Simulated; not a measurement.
Cost and result up the ladder for Ru(C5H4Me)(CO)2(SH) (C8H8O2RuS) (20 atoms). Total charge 0; singlet. Geometry: PBE-D4/def2-SVP.

```xyz
20

Ru   -0.615   -0.520   -0.538
C     0.834    0.745    0.788
C     2.323    0.808    0.655
C    -0.115    1.607    0.132
C    -1.438    1.240    0.576
C    -1.312    0.142    1.488
C     0.095   -0.165    1.614
H     2.789   -0.167    0.890
H     2.730    1.566    1.357
H     2.624    1.095   -0.371
H     0.136    2.415   -0.565
H    -2.375    1.730    0.283
H    -2.132   -0.353    2.022
H     0.532   -0.950    2.244
C    -1.540   -0.265   -2.125
O    -2.130   -0.070   -3.109
C    -1.137   -2.300   -0.462
O    -1.465   -3.414   -0.374
S     1.360   -1.148   -1.788
H     0.836   -1.997   -2.716
```

The program on 2 threads of AMD EPYC 7R13 on a shared host and a share (18 GiB) of an NVIDIA H100 80GB HBM3. Times are rough, and most runs start from the orbitals of an earlier one. PBE0-D4/def2-TZVP serves as the yardstick here, not as an exact answer. Differences are given only for rows in sets of like size (and for xTB, whose basis is part of the method), since another set adds its own error. Binding counts from free atoms at the same level (Ru quintet, C triplet, H doublet, O triplet, S triplet; other spins of the atoms weren't run), without zero-point energy or a counterpoise term.

In the def2 sets Ru takes a core potential; there is no spin–orbit coupling. LC-ωPBE has ω = 0.4 bohr⁻¹. Correlated methods freeze 15 core orbitals; core or outer-core shells of Ru are correlated, in sets that lack core-valence functions. The rows differ in basis, and correlated rows in double-zeta sets carry the largest basis error. Single mean-field runs in def2-TZVP are fitted with def2-universal-jkfit.

Correlated methods converge slowly with the basis, most of all in double-zeta sets.

```json
{"level": "PBE0-D4/def2-TZVP", "functions": "435", "wall time": "4.5 s", "binding energy per atom (eV)": "4.92", "difference from PBE0-D4/def2-TZVP (eV)": "0.00", "remarks": "–"}
{"level": "r2SCAN-D4/def2-TZVP", "functions": "435", "wall time": "4.8 s", "binding energy per atom (eV)": "4.93", "difference from PBE0-D4/def2-TZVP (eV)": "0.01", "remarks": "–"}
{"level": "PBE0-D4/def2-SVP", "functions": "229", "wall time": "6 s", "binding energy per atom (eV)": "4.98", "difference from PBE0-D4/def2-TZVP (eV)": "–", "remarks": "–"}
{"level": "LC-ωPBE/def2-TZVP (with forces)", "functions": "435", "wall time": "6 s", "binding energy per atom (eV)": "4.84", "difference from PBE0-D4/def2-TZVP (eV)": "-0.07", "remarks": "–"}
{"level": "BHLYP-D4/def2-TZVP", "functions": "435", "wall time": "6 s", "binding energy per atom (eV)": "4.59", "difference from PBE0-D4/def2-TZVP (eV)": "-0.33", "remarks": "–"}
{"level": "BLYP-D4/def2-TZVP", "functions": "435", "wall time": "6.5 s", "binding energy per atom (eV)": "4.90", "difference from PBE0-D4/def2-TZVP (eV)": "-0.02", "remarks": "–"}
{"level": "PBE-D4/def2-TZVP (with forces)", "functions": "435", "wall time": "6.5 s", "binding energy per atom (eV)": "5.10", "difference from PBE0-D4/def2-TZVP (eV)": "0.18", "remarks": "–"}
{"level": "PBE-D4/def2-SVP", "functions": "229", "wall time": "7 s", "binding energy per atom (eV)": "5.16", "difference from PBE0-D4/def2-TZVP (eV)": "–", "remarks": "–"}
{"level": "MP2/def2-TZVP", "functions": "435", "wall time": "7.5 s", "binding energy per atom (eV)": "4.98", "difference from PBE0-D4/def2-TZVP (eV)": "0.06", "remarks": "test for broken spin undecided"}
{"level": "CCSD(T)/def2-SVP", "functions": "229", "wall time": "10 s", "binding energy per atom (eV)": "4.69", "difference from PBE0-D4/def2-TZVP (eV)": "–", "remarks": "test for broken spin undecided"}
```
